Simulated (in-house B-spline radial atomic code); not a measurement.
The outermost shell (largest non-relativistic mean radius) with and without relativity; Dirac values are averaged over j. Computed with a B-spline radial code for spherical atoms: non-relativistic Hartree-Fock and Dirac-Hartree-Fock, averages of the configuration (point nuclei without relativity, finite nuclei with it).

```tsv
ion	configuration	outermost shell	radius non-relativistic (bohr)	radius Dirac (bohr)	radius change (%)	level non-relativistic (eV)	level Dirac (eV)	spin-orbit splitting (eV)
C	[He] 2s2 2p2	2p	1.7425	1.7427	0.0077517	-11.072	-11.068	0.0078551
Fe	[Ar] 3d6 4s2	?	?	?	?	?	?	?
Ge	[Ar] 3d10 4s2 4p2	?	?	?	?	?	?	?
In	[Kr] 4d10 5s2 5p1	5p	3.7779	3.7607	-0.45707	-5.368	-5.3015	0.26388
I	[Kr] 4d10 5s2 5p5	5p	2.5018	2.4782	-0.942	-10.971	-10.959	1.139
Cs	[Xe] 6s1	6s	6.3059	6.0845	-3.5104	-3.365	-3.4896	-
Lu	[Xe] 4f14 5d1 6s2	?	?	?	?	?	?	?
U	[Rn] 5f3 6d1 7s2	7s	5.0503	4.3415	-14.034	-4.537	-5.506	-
Fm	[Rn] 5f12 7s2	7s	4.9327	4.1322	-16.228	-4.575	-5.5498	-
Cn	[Rn] 5f14 6d10 7s2	7s	3.6437	2.4988	-31.421	-6.481	-12.276	-
```

(1) Fill in the row of Fe.

(2) Fill in the row of Ge.

(3) Fill in the row of Lu.

Results:

(1) outermost shell: 4s; radius non-relativistic (bohr): 3.2416; radius Dirac (bohr): 3.2046; radius change (%): -1.1414; level non-relativistic (eV): -7.078; level Dirac (eV): -7.1761.

(2) outermost shell: 4p; radius non-relativistic (bohr): 2.9039; radius Dirac (bohr): 2.8984; radius change (%): -0.18726; level non-relativistic (eV): -7.329; level Dirac (eV): -7.296; spin-orbit splitting (eV): 0.18095.

(3) outermost shell: 6s; radius non-relativistic (bohr): 4.2588; radius Dirac (bohr): 3.9025; radius change (%): -8.3656; level non-relativistic (eV): -5.411; level Dirac (eV): -6.0544.

Timing: 20 timed runs behind this needed 0.03 to 2.6 s of wall time each (median 0.77 s), on one thread (processor not recorded).
